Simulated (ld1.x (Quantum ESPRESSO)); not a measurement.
Co (Z = 27): RRKJ pseudisation with PBE, scalar-relativistic reference atom.

```json
{
 "Element": "cobalt",
 "Generator": "ld1.x (Quantum ESPRESSO) 7.5",
 "Type": "norm-conserving RRKJ (Kleinman–Bylander form)",
 "Functional": "PBE",
 "Relativity": "scalar-relativistic",
 "Frozen core": "[Ne] 3s2",
 "Valence charge": "15",
 "Reference configuration": "3p6 3d7 4s1 4p1",
 "Partial waves": "4s (bound): rc 1.85 bohr; 3d (bound): rc 1.55 bohr; 3p (bound): rc 0.75 bohr",
 "Local potential": "the p channel",
 "Core correction": "none",
 "rho0": "0.001"
}
```

Occupied shells without a wave of their own: 4p. They enter only through the test configuration that unscreens the potential.

All-electron outer shells of the reference configuration (PBE, scalar-relativistic, ld1.x):

```
shell  level (eV)  outermost node (bohr)  outermost maximum (bohr)
   2p     -771.71                      –                      0.17
   3s     -104.26                   0.31                      0.66
   3p      -67.50                   0.28                      0.68
   3d      -10.01                      –                      0.66
   4s       -6.62                   0.96                      2.26
   4p       -2.12                   1.05                      3.09
```

Does this generation succeed?

No. ld1.x (Quantum ESPRESSO) 7.5 stopped with "compute_chi: n is too large": the Bessel-function wave could not be built (negative determinant in compute_phi), and the routine for χ then failed on it.

Cost: the run behind this lasted 0.12 s of wall time on one thread (processor not recorded).
